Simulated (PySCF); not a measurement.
F3Ge, charge +1, singlet, geometry from GFN2-xTB (a state made from the parent by changing its charge); PySCF with DF-HF/aug-pcseg-1.

PySCF was given this input:
```python
from pyscf import gto, scf

mol = gto.M(
    atom='''
F    -1.069555   -1.297311    0.037321
Ge    0.000000    0.000000   -0.000000
F     1.658496   -0.277901   -0.022770
F    -0.588941    1.575212   -0.014551
''',
    basis='aug-pcseg-1',
    charge=1,
    spin=0,
    verbose=4,
)

mf = scf.RHF(mol)
mf = mf.density_fit(auxbasis='def2-universal-jkfit')
mf.kernel()
mf.analyze()
```

Q: What does PySCF print? Leave out banner, timings and long lists.

A: 
```
PySCF version 2.14.0

[INPUT] verbose = 4
[INPUT] num. atoms = 4
[INPUT] num. electrons = 58
[INPUT] charge = 1
[INPUT] spin (= nelec alpha-beta = 2S) = 0
[INPUT] symmetry False subgroup None
[INPUT] Mole.unit = angstrom
[INPUT] Symbol           X                Y                Z      unit          X                Y                Z       unit  Magmom
[INPUT]  1 F     -1.069555000000  -1.297311000000   0.037321000000 AA   -2.021166025159  -2.451562488386   0.070526468695 Bohr   0.0
[INPUT]  2 Ge     0.000000000000   0.000000000000   0.000000000000 AA    0.000000000000   0.000000000000   0.000000000000 Bohr   0.0
[INPUT]  3 F      1.658496000000  -0.277901000000  -0.022770000000 AA    3.134103218687  -0.525156779743  -0.043029063856 Bohr   0.0
[INPUT]  4 F     -0.588941000000   1.575212000000  -0.014551000000 AA   -1.112937193527   2.976719268128  -0.027497404839 Bohr   0.0

nuclear repulsion = 316.00638071868
number of shells = 12
number of NR pGTOs = 193
number of NR cGTOs = 105
basis = aug-pcseg-1
ecp = {}

******** <class 'pyscf.df.df_jk.DFRHF'> ********
method = DFRHF
initial guess = minao
damping factor = 0
level_shift factor = 0
DIIS = <class 'pyscf.scf.diis.CDIIS'>
diis_start_cycle = 1
diis_space = 8
diis_damp = 0
SCF conv_tol = 1e-09
SCF conv_tol_grad = None
SCF max_cycles = 50
direct_scf = False
Set gradient conv threshold to 3.16228e-05
Initial guess from minao.
******** <class 'pyscf.df.df.DF'> ********
auxbasis = def2-universal-jkfit
init E= -2372.73692131639
  HOMO = -0.655810512368142  LUMO = -0.147105322777983  gap/eV = 13.84257
cycle= 1 E= -2372.9174791367  delta_E= -0.181  |g|= 0.742  |ddm|= 3.09
  HOMO = -0.914810070534754  LUMO = -0.327089175312347  gap/eV = 15.99270
cycle= 2 E= -2373.01517442895  delta_E= -0.0977  |g|= 0.414  |ddm|= 1.18
  HOMO = -0.965542553971007  LUMO = -0.292200128920535  gap/eV = 18.32258
cycle= 3 E= -2373.04258308482  delta_E= -0.0274  |g|= 0.0789  |ddm|= 0.359
  HOMO = -0.944404976753746  LUMO = -0.27022102757106  gap/eV = 18.34548
cycle= 4 E= -2373.04366532747  delta_E= -0.00108  |g|= 0.0122  |ddm|= 0.0605
  HOMO = -0.944833562695147  LUMO = -0.267656746180997  gap/eV = 18.42692
cycle= 5 E= -2373.04373772572  delta_E= -7.24e-05  |g|= 0.00277  |ddm|= 0.024
  HOMO = -0.944839007394724  LUMO = -0.267469969427547  gap/eV = 18.43215
cycle= 6 E= -2373.04374275144  delta_E= -5.03e-06  |g|= 0.000651  |ddm|= 0.00628
  HOMO = -0.944839688813225  LUMO = -0.267401815889645  gap/eV = 18.43402
cycle= 7 E= -2373.0437430692  delta_E= -3.18e-07  |g|= 0.00014  |ddm|= 0.00232
  HOMO = -0.944826847338018  LUMO = -0.267386054757099  gap/eV = 18.43410
cycle= 8 E= -2373.04374307991  delta_E= -1.07e-08  |g|= 2.06e-05  |ddm|= 0.000425
  HOMO = -0.944823434123285  LUMO = -0.267386360699505  gap/eV = 18.43400
cycle= 9 E= -2373.04374308013  delta_E= -2.25e-10  |g|= 5.1e-06  |ddm|= 4.12e-05
  HOMO = -0.944822849886453  LUMO = -0.267386267714004  gap/eV = 18.43399
Extra cycle  E= -2373.04374308017  delta_E= -3.73e-11  |g|= 2.32e-06  |ddm|= 6.37e-06
converged SCF energy = -2373.04374308017
**** SCF Summaries ****
Total Energy =                       -2373.043743080169861
Nuclear Repulsion Energy =             316.006380718680248
One-electron Energy =                -3922.237429994254853
Two-electron Energy =                 1233.187306195404517
Two-electron Coulomb Energy =         1340.602353693697523
DFT Exchange-Correlation Energy =     -107.415047498293006
HOMO-LUMO gap [eV] =                    18.433988341563975
**** MO energy ****
MO #1   energy= -405.63927865367   occ= 2
MO #2   energy= -52.570819970784   occ= 2
MO #3   energy= -46.7005921037406  occ= 2
MO #4   energy= -46.6965026037726  occ= 2
MO #5   energy= -46.6965026036593  occ= 2
MO #6   energy= -26.5977973295574  occ= 2
MO #7   energy= -26.5977973128152  occ= 2
MO #8   energy= -26.5977822941234  occ= 2
MO #9   energy= -7.66256985182094  occ= 2
MO #10  energy= -5.66728450432813  occ= 2
MO #11  energy= -5.6601787486196   occ= 2
MO #12  energy= -5.66017874662997  occ= 2
MO #13  energy= -2.15015205823036  occ= 2
MO #14  energy= -2.1470446163277   occ= 2
MO #15  energy= -2.14704460503337  occ= 2
MO #16  energy= -2.13803164119009  occ= 2
MO #17  energy= -2.13803163955653  occ= 2
MO #18  energy= -1.89877450099491  occ= 2
MO #19  energy= -1.87669210379489  occ= 2
MO #20  energy= -1.87669208195193  occ= 2
MO #21  energy= -1.09328727810275  occ= 2
MO #22  energy= -1.00261855310001  occ= 2
MO #23  energy= -1.00261855165318  occ= 2
MO #24  energy= -0.979211380141899 occ= 2
MO #25  energy= -0.949510901572545 occ= 2
MO #26  energy= -0.949510881127389 occ= 2
MO #27  energy= -0.945256498447849 occ= 2
MO #28  energy= -0.944822852128769 occ= 2
MO #29  energy= -0.944822849886453 occ= 2
MO #30  energy= -0.267386267714004 occ= 0
MO #31  energy= -0.227294857641593 occ= 0
MO #32  energy= -0.0882614560219666 occ= 0
MO #33  energy= -0.0882614483756692 occ= 0
MO #34  energy= -0.0780547673364547 occ= 0
MO #35  energy= -0.0740867945280841 occ= 0
MO #36  energy= -0.0124319496443746 occ= 0
MO #37  energy= 0.00152752852142573 occ= 0
 ** Mulliken pop on meta-lowdin orthogonal AOs  **
 ** Mulliken pop  **
 ** Mulliken atomic charges  **
charge of    0F =     -0.43062
charge of    1Ge =      2.29186
charge of    2F =     -0.43062
charge of    3F =     -0.43062

WARN: System has nonzero charge 1; the dipole moment is origin-dependent.
Location of origin: [0. 0. 0.]

Dipole moment(X, Y, Z, Debye): -0.00000,  0.00000, -0.00000
```
